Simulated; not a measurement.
`[SiH3]CBS` + `[OH][SbH2]` → `[OH][SbH][CH2][SiH3]` + `BS`  (formal exchange of groups at a C–B bond)

Program: an electronic-structure code. Geometries: PBE0-D4/def2-TZVP. ΔE: electronic, gas phase. CCSD(T)/CBS is the MP2 limit (def2-TZVPP, def2-QZVPP) plus CCSD(T) − MP2 in def2-TZVPP, frozen cores. This one scheme is used for every species. DFT in def2-TZVPP. HSE06 is defined as in plane-wave codes. Elements past krypton have def2 core potentials. For Sb outer-core shells are correlated without core-valence functions, which leaves a few kJ/mol of doubt a bond. Each species was taken in one conformer, which may not be the lowest.

(1) Is it downhill or uphill in electronic energy at CCSD(T)/CBS, and by how much? (Best estimate.)

(2) What do these levels give: revPBE-D4, B97M-V, HSE06-D4, CCSD/def2-SVP, HF/CBS(def2), MP2/CBS(def2)? (Best estimate.)

Largest T1 diagnostic among the species: 0.015.

Results:

(1) The program gave: Uphill: ΔE = +0.15 eV.

(2) Computed: revPBE-D4 0.25, B97M-V 0.33, HSE06-D4 0.27, CCSD/def2-SVP 0.28, HF/CBS(def2) 0.25, MP2/CBS(def2) 0.11 eV.

The D4 term adds −0.04 eV with B3LYP and −0.02 eV with PBE0; it sums over pairs of atoms, weighted by their polarisabilities, and B3LYP, whose exchange is more repulsive, gets the larger term. In def2-TZVPP, CCSD(T) changes the Hartree–Fock value by −0.07 eV (the triples alone add −0.02 eV) and MP2 changes it by −0.11 eV.

B3LYP here is the variant with VWN-RPA as its local correlation; programs differ in this.

Wall-clock times of runs on species here (5 to 11 atoms): revPBE-D4/def2-TZVPP single point (4 runs), 0.55 to 3.4 s each; CCSD(T)/def2-SVP single point (4 runs), 0.3 to 8 s each; MP2/def2-QZVPP single point (3 runs), 4.6 to 34 s each; CCSD(T)/def2-TZVPP single point (4 runs), 1.5 s to 7.6 min each. They ran on 2 to 4 threads of AMD EPYC 7R13 or Arm Neoverse V1. The hosts were shared with other jobs. The program was a development build.
